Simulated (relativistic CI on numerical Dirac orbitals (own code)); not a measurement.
## Electric-dipole lines of Fr67+

Calculated at this level of theory: Dirac-Coulomb-Breit CI, KLI orbitals optimised for each configuration, model QED (radiative potential, 1s self-energy scaled to tabulated hydrogen-like ionisation energies), unscaled Slater integrals (own radial code, finite nucleus).

Configurations in the expansion (outside the closed core [Ne]): 3s²3p⁶3d², 3s²3p⁵3d³, 3s3p⁶3d³, 3s²3p⁶3d4s, 3s²3p⁶3d4p, 3s²3p⁶3d4d, 3s²3p⁵3d²4s, 3s²3p⁶3d4f, 3s²3p⁵3d²4p, 3s²3p⁵3d²4d, 3p⁶3d⁴, 3p⁵3d⁵, 3p⁵3d⁴4s, 3p⁶3d³4s, 3p⁵3d³4s². Double excitations out of closed p, d and f shells are left out; levels of such configurations are missing from the list, as are those of other unlisted configurations, and high levels can miss mixing partners. These lack a partner that the ground configuration has and come out too high: 3s²3p⁵3d²4p, 3s²3p⁵3d²4d.

```csv
λ vac (Å),Lower,Upper,A (s⁻¹),log gf,S velocity/length
10.707,3s²3p⁶3d² ³F2 [1],3s²3p⁵3d³ ³D°1 [83],1.85e+13,-0.02,0.84
10.809,3s²3p⁶3d² ³F3 [3],3s²3p⁵3d³ ³F°3 [91],7.24e+12,-0.05,0.85
10.821,3s²3p⁶3d² ³P2 [4],3s²3p⁵3d³ ³S°1 [93],1.60e+13,-0.07,0.84
10.829,3s²3p⁶3d² ¹G4 [5],3s²3p⁵3d³ ¹F°3 [95],1.43e+13,0.25,0.84
10.880,3s²3p⁶3d² ³F3 [3],3s²3p⁵3d³ ³D°2 [90],1.40e+13,0.10,0.84
10.881,3s²3p⁶3d² ³P1 [6],3s²3p⁵3d³ ³D°2 [94],1.09e+13,-0.02,0.85
10.917,3s²3p⁶3d² ¹G4 [5],3s²3p⁵3d³ ¹G°4 [92],1.64e+13,0.42,0.85
10.931,3s²3p⁶3d² ³F4 [7],3s²3p⁵3d³ ³D°3 [111],9.34e+12,0.07,0.84
10.934,3s²3p⁶3d² ³P2 [4],3s²3p⁵3d³ ³F°3 [91],7.85e+12,-0.01,0.86
10.978,3s²3p⁶3d² ³F4 [7],3s²3p⁵3d³ ³F°4 [110],1.23e+13,0.30,0.85
10.982,3s²3p⁶3d² ³F4 [7],3s²3p⁵3d³ ³G°5 [109],1.16e+13,0.36,0.86
11.147,3s²3p⁶3d² ³F2 [1],3s²3p⁵3d³ ³F°2 [82],1.03e+13,-0.02,0.85
11.777,3s²3p⁵3d³ ³H°6 [19],3s3p⁶3d³ ³G5 [120],1.15e+13,0.42,0.93
21.860,3s²3p⁶3d² ³F3 [3],3s²3p⁵3d³ ³F°3 [62],1.63e+12,-0.09,0.74
21.969,3s²3p⁶3d² ¹G4 [5],3s²3p⁵3d³ ¹F°3 [69],2.60e+12,0.12,0.72
21.985,3s²3p⁶3d² ³F4 [7],3s²3p⁵3d³ ³D°3 [79],2.69e+12,0.14,0.72
22.277,3s²3p⁶3d² ³F2 [1],3s²3p⁵3d³ ³F°2 [33],2.23e+12,-0.08,0.73
22.375,3s²3p⁶3d² ¹G4 [5],3s²3p⁵3d³ ¹G°4 [65],2.52e+12,0.23,0.73
22.400,3s²3p⁶3d² ³F2 [1],3s²3p⁵3d³ ³G°3 [32],1.58e+12,-0.08,0.75
22.642,3s²3p⁶3d² ³F4 [7],3s²3p⁵3d³ ³F°4 [77],2.27e+12,0.20,0.72
```

Terms are leading LS components. Brackets give the number of a level in order of energy, since labels repeat. The list gives strong lines, with weight on those to low levels, among the lowest 200 of 1699 levels, so that lines to higher ones, which can be the strongest, are missing. Levels whose partners in the same complex of configurations lie outside the list can be far off, and so can their lines. Rates are taken at the computed energies, electric ones in the length gauge. A velocity-to-length ratio far from 1 marks an uncertain rate.

At this charge energies of transitions that change n are usually good to better than 1 %, and those within a shell (Δn = 0) to a few per cent.

LS names give the leading component of a level, which can be under half, so a name can repeat, a term be missing and a line seem to break the LS rules.

The run behind this took 1.1 s of wall time on one thread of Intel Xeon Platinum 8488C (Sapphire Rapids). The host was shared with other jobs, which can slow a run.
